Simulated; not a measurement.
Initial-state core-level shifts of the thorium ion Th+ when its valence configuration changes from [Rn] 6d1 7s2. All-electron calculation, scalar-relativistic Kohn-Sham, r2SCAN, spin-polarised, spherical densities, finite nucleus; open shells are filled with parallel spins first (spin-orbit coupling, left out, can overturn this in heavy ions); meta-GGA in the generalised Kohn-Sham scheme; Fermi nuclear charge, rms radius 5.7848 fm. Program: a radial shooting solver on a logarithmic mesh with Libxc functionals. Shifts are changes of the shell-averaged eigenvalues in eV (positive: less bound); the change of the density at the nucleus, which sets a Mossbauer isomer shift, is in e/bohr^3, on a base of 5.726e+06.

valence              4s      5s      5p      6s  density at nucleus
5f0.5 6d1 7s1.5  +3.295  +3.236  +3.162  +2.205              -144.2
6d2 7s1          +1.786  +1.760  +1.754  +1.700              -179.2
5f1 6d1 7s1      +6.368  +6.271  +6.139  +4.364              -267.3
7s2 7p1          -2.979  -2.940  -2.927  -2.825               +37.6
7s1 7p2          -3.929  -3.887  -3.868  -3.745              -146.8
5f0.5 6d0.5 7s2  +2.504  +2.454  +2.382  +1.430               -53.9
6d1 7s1 7p1      -1.116  -1.113  -1.108  -1.101              -168.1
6d3              +3.369  +3.323  +3.312  +3.227              -371.6
6d1 7s1.5 7p0.5  -0.625  -0.623  -0.620  -0.616               -84.5

Timing: 10 timed runs behind this took 0.27 to 0.46 s of wall time each (median 0.4 s), on one thread (processor not recorded).
